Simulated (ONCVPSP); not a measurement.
**An odd input for ONCVPSP 4.0.1 (arsenic)**

Command:

```bash
oncvpspr.x < As.dat > As.out
```

Input:

```
# ATOM AND REFERENCE CONFIGURATION
# atsym  z   nc   nv     iexc    psfile
  As 33.00    6    2  -001012      upf
#
#   n    l    f
    1    0    2.00
    2    0    2.00
    2    1    6.00
    3    0    2.00
    3    1    6.00
    3    2   10.00
    4    0    2.00
    4    1    3.00
#
# PSEUDOPOTENTIAL AND OPTIMIZATION
# lmax
    2
#
#   l,   rc,      ep,       ncon, nbas, qcut
    0    1.60    0.00    4    8    3.40
    1    2.20    0.00    4    9    3.00
    2    1.90    0.17    3    6    4.20
#
# LOCAL POTENTIAL
# lloc, lpopt,  rc(5),   dvloc0
    4    5    1.00    0.00
#
# VANDERBILT-KLEINMAN-BYLANDER PROJECTORs
# l, nproj, debl
    0    2    3.00
    1    0    3.20
    2    2    2.50
#
# MODEL CORE CHARGE
# icmod, fcfact, rcfact
    3    2.00    1.20
#
# LOG DERIVATIVE ANALYSIS
# epsh1, epsh2, depsh
   -2.00    5.00    0.02
#
# OUTPUT GRID
# rlmax, drl
    6.00    0.01
#
# TEST CONFIGURATIONS
# ncnf
    4
# nvcnf
#   n    l    f
    2
    4    0    2.00
    4    1    2.00
#
    2
    4    0    2.00
    4    1    1.00
#
    2
    4    0    2.00
    4    1    0.00
#
    2
    4    0    2.00
    4    1    2.50
#
```

This is an input that runs to its end, with one change: nproj of l = 1 set to 0. The unchanged file is no sound one. Note: no bound ghost flagged; GHOST(+) flagged for s at 42.4 eV, p3/2 at 144.8 eV, p1/2 at 147.3 eV.

How does the run end?

The program stops during the generation: "qroots: ERROR - failed to find nroot roots".

```
  all-electron total energy (Ha)   -2.25787465D+03

Begin loop to  construct optimized pseudo wave functions
and semi-local pseudopoentials for all angular momenta

   Wellstate for l =  0  n =  6 kap= -1
     eigenvalue =   2.4599
     asymptotic potential =   2.9599
     half-point radius =  3.4176

Calculating optimized projector #   1

 for l=   0

    Fraction of norm inside rc  0.357056
    Optimizing pswf for qcut=   3.40 a_B^-1,  ecut=   5.77 Ha
    Residual kinetic energy error=  1.46D-02 Ha

    Energy error per electron        Cutoff
         Ha          eV             Ha
         0.01000     0.27211        6.56
         0.00100     0.02721       46.62
         0.00010     0.00272       66.04
         0.00001     0.00027       76.73

Calculating optimized projector #   2

 for l=   0

    Fraction of norm inside rc  0.095895
    Optimizing pswf for qcut=   3.40 a_B^-1,  ecut=   5.77 Ha
    Residual kinetic energy error=  8.89D-02 Ha

    Energy error per electron        Cutoff
         Ha          eV             Ha
         0.01000     0.27211        9.35
         0.00100     0.02721       32.21
         0.00010     0.00272       62.44
         0.00001     0.00027       94.26
qroots: ERROR - failed to find nroot roots
```

Of two timed runs behind this (1 unconverged or failed), the shorter lasted 0.32 s of wall time and the longer 3.8 s, on one thread (processor not recorded).
